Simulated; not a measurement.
`N#[C][Sn]([F])([F])[F]` + `[CH3][SnH2][N]=C=O` → `O=C=[N][Sn]([F])([F])[F]` + `[CH3][SnH2][C]#N`  (redistribution)

Isolated molecules relaxed with PBE0-D4/def2-TZVP; ΔE leaves out vibrations. CCSD(T)/CBS is the MP2 limit (def2-TZVPP, def2-QZVPP) plus CCSD(T) − MP2 in def2-TZVPP, frozen cores. Elements past krypton have def2 core potentials. For Sn outer-core shells are correlated without core-valence functions, which leaves a few kJ/mol of doubt a bond. One conformer a species, not always the lowest.

```csv
species,CCSD(T)/CBS(def2) energy (Eh)
`N#[C][Sn]([F])([F])[F]`,-606.22625
`[CH3][SnH2][N]=C=O`,-423.02441
`O=C=[N][Sn]([F])([F])[F]`,-681.44009
`[CH3][SnH2][C]#N`,-347.81716
```

Work out ΔE.

ΔE = (-681.44009) + (-347.81716) − (-606.22625) − (-423.02441) = -0.00659 Eh = -17.3 kJ/mol.

Largest T1 diagnostic among the species: 0.016.

Leaving LDA and LC-ωPBE aside and taking each functional with its dispersion term where it has one, the values, not all of them listed here, spread over 4.8 kJ/mol, from r2SCAN0-D4 to BLYP-D4. In def2-TZVPP, CCSD(T) changes the Hartree–Fock value by +3.8 kJ/mol (the triples alone add +0.3 kJ/mol) and MP2 changes it by +4.1 kJ/mol.

Wall times of runs on species here: CCSD(T)/def2-TZVPP single point (4 runs), 3.5 s to 5.9 min each. They ran on 2 to 4 threads of various AMD EPYC and Arm Neoverse processors (where recorded), plus one NVIDIA H100 GPU for one of the runs. Some shared hosts and GPUs; development build.
